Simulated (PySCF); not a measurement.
Series: inverted singlet-triplet and singlet-fission chromophores. Isolated molecules, 0 K electronic values unless said otherwise. Each species was relaxed from one start; no search for lower structures was made at this level. Strings in code marks are SMILES.

The S1–T1 gap (TDA) from two functionals at the same geometries (PBE-D3(BJ)/def2-SVP), both in PySCF: PBE-D3(BJ)/def2-SVP and ωB97X-D3(BJ)/def2-SVP. Excitations are Tamm–Dancoff values on a coarser integration grid. The basis has no diffuse functions, so Rydberg states are missing or too high.

```
species                                     PBE-D3(BJ)/def2-SVP (eV)  ωB97X-D3(BJ)/def2-SVP (eV)
------------------------------------------  ------------------------  --------------------------
pentalene `C1=CC2=CC=CC2=C1`                                    0.71                        0.97
azulene `c1ccc2cccc-2cc1`                                       0.45                        0.50
sesquifulvalene `C1=CC=CC(=C2C=CC=C2)C=C1`                      0.09                        1.25
```

Over these rows, drawn at random from the members with no instability flagged (it was tested for open shells, ions and some series alone), PBE minus ωB97X-D3(BJ): mean -0.49 eV, from -1.16 eV to -0.05 eV.
